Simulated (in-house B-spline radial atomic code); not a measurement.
# Lr²⁺: [Kr] (4d3/2)3 (4d5/2)6 4f14 5s2 5p6 5d10 5f14 6s2 6p6 7s2 (with a hole in an inner shell)

All numbers are computed (Dirac-Kohn-Sham relativistic LDA, spherical fractional occupations; Fermi nucleus of rms radius 5.94651 fm) with an all-electron radial atomic-structure program (B-spline basis), not measured.

Screening seen three ways: the hydrogenic charge with the same mean radius, Z_r = [3n² - l(l+1)]/(2<r>), the one with the same energy, Z_e = n√(-2ε), and Slater's rules. Values are occupation-weighted means over j. An effective charge above Z reflects the relativistic contraction of the inner shells.

```tsv
shell	electrons	ε (eV)	<r> (bohr)	Z_r	Z_e	Slater
1s	2	-152020	0.0115	130.42	105.70	102.70
2s	2	-29769	0.0473	126.84	93.55	98.85
2p	6	-24405	0.04542	110.09	84.71	98.85
3s	2	-7821.2	0.1239	108.97	71.93	91.75
3p	6	-6339.1	0.1294	96.60	64.76	91.75
3d	10	-4972.1	0.1203	87.30	57.35	81.85
4s	2	-2151.2	0.2661	90.18	50.30	75.25
4p	6	-1658.7	0.2886	79.70	44.16	75.25
4d	9	-1148.4	0.3013	69.69	36.75	64.20
4f	14	-697.53	0.2885	62.40	28.64	53.45
5s	2	-524.67	0.5336	70.27	31.05	46.20
5p	6	-360.21	0.6012	60.71	25.73	46.20
5d	10	-185.72	0.6947	49.66	18.47	32.85
6s	2	-93.259	1.16	46.54	15.71	14.35
6p	6	-53.808	1.444	36.71	11.93	14.35
5f	14	-37.211	0.9385	33.56	8.27	21.45
7s	2	-20.358	2.853	25.76	8.56	4.85
```

The least bound orbital is 7s1/2 at -20.36 eV, and it is also the most diffuse (<r> = 2.853 bohr). The part-filled 4d shell lies below the filled 7s shell in orbital energy.

For the 1s electron the small component carries 16.5 % of the norm, the zero-frequency Breit interaction raises the level by 757.6 eV, self-energy by 558.8 eV, and vacuum polarisation lowers it by 166.9 eV.

The calculation behind this needed 1.6 s of wall time on one thread (processor not recorded).
